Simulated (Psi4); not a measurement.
The Psi4 input:
```
memory 2 GB

molecule {
0 3
F    -5.42673977   -2.17693873    0.47024205
As    0.07555063   -0.21534643    0.07876260
F     1.94209977    0.34601691   -0.01789853
F    -0.46057259    1.31279719   -0.48015343
}

set {
  basis 6-31g
  reference uhf
  stability_analysis check
  scf_type pk
}

energy('scf')
print_variables()
```

### Question
What does this run give for the <S^2>, dipole moment, nuclear repulsion energy?

### Answer

| Quantity | Value |
|---|---|
| <S^2> | 2.007 |
| dipole moment | 4.50 D |
| nuclear repulsion energy | 227.8797 Eh |

The <S^2> and dipole moment belong to the state on which the SCF converged. The stability check finds a slightly negative eigenvalue (-0.0002) for it, so this UHF solution is marginally unstable and a lower one may exist.
